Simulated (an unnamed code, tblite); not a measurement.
Forces on the cluster Ge2C2⁺ at its r2SCAN-D4/def2-SVP geometry. Charge 1, multiplicity 2.

The xTB rows come from tblite. The structure comes from a short search, and lower isomers may exist.

GFN1-xTB (tblite), largest force 0.78 eV/Å:

```xyz
4
positions Å, forces eV/Å
Ge    0.722   -2.216   -0.950    0.024   -0.066   -0.030
Ge   -0.731    2.212    0.951   -0.020    0.068    0.029
C    -0.178    0.556    0.239    0.224   -0.682   -0.297
C     0.187   -0.552   -0.240   -0.228    0.681    0.297
```

GFN2-xTB (tblite), largest force 0.70 eV/Å:

```
Ge 0.091 -0.269 -0.117
Ge -0.087 0.270 0.116
C 0.201 -0.611 -0.267
C -0.205 0.609 0.268
```

PBE0-D4/def2-TZVP (unnamed code), largest force 1.11 eV/Å:

```
Ge -0.043 0.142 0.059
Ge 0.049 -0.139 -0.059
C 0.318 -0.972 -0.425
C -0.324 0.970 0.426
```

Timing: 3 timed runs behind this (inputs of 4 atoms) took up to 59 s of wall time each, on 1 to 4 threads of Arm Neoverse V1. The hosts were shared, so the times are rough. The unnamed code was a development build.
